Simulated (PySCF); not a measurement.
**Relativistic effects on the NMR shieldings of SMILES [C@@H]1(OB)C=C[Se]1, C3H5BOSe**

Atoms are numbered as in `[BH2:1][O:2][C@@H:3]1[CH:4]=[CH:5][Se:6]1`. Hydrogens are named by the atom that carries them.

Calculated values (PySCF integrals, density fitting): GIAO shieldings, PBE0/pcJ-1 (dyall-v2z on Se), no solvent, finite nuclei, structure from PBE0-D3(BJ)/def2-SVP.

Equivalent atoms are averaged.

Isotropic shieldings, non-relativistic:
```tsv
atoms	σ (ppm)
Se6	915
O2	98.8
C3	101.8
C4	48.2
C5	29.4
B1	49.8
H(B1)	25.89
H(C3)	25.43
H(C4)	25.69
H(C5)	24.05
```

(1) How do these values change with scalar relativity and with spin–orbit coupling?

(2) How much does spin–orbit coupling lower the total energy, and what happens to the HOMO–LUMO gap?

Results:

(1) 
| atoms | place against the nearest atom past Zn | scalar change | spin change | σ, full (ppm) |
| --- | --- | --- | --- | --- |
| Se6 | itself | -55 | +278 | 1138 |
| O2 | 2 bonds away | -1.9 | +2.3 | 99.2 |
| C3 | bonded | -0.8 | +15.5 | 116.5 |
| C4 | 2 bonds away | +0.1 | -0.5 | 47.8 |
| C5 | bonded | -1.5 | +16.3 | 44.2 |
| B1 | 3 bonds away | 0.0 | +1.1 | 51.0 |
| H(B1) | 4 bonds away | -0.01 | -0.12 | 25.77 |
| H(C3) | 2 bonds away | -0.01 | -0.28 | 25.14 |
| H(C4) | 3 bonds away | -0.02 | -0.93 | 24.74 |
| H(C5) | 2 bonds away | -0.06 | +0.02 | 24.01 |

Scalar change: spin-free X2C less non-relativistic. Spin change: spin–orbit X2C less spin-free X2C; at a heavy nucleus it also holds the spin-dependent field terms, which shield all compounds of the element alike (a few ppm at F already). Among H and C the largest spin change is at C5 (bonded): shielded by 16.3 ppm, so its chemical shift falls against a spin-free estimate.

(2) With screened-nuclear spin–orbit coupling the energy falls by 1.8 eV, nearly all of it in the cores of the heavy atoms; the gap stays at 5.05 eV.

Cost: 3 timed runs behind this (PBE0/pcJ-1 Se:dyall-v2z NMR shielding; inputs of 11 atoms) needed 45 s to 2.6 min of wall time each, on one thread of Arm Neoverse V2. The hosts were shared with other jobs.
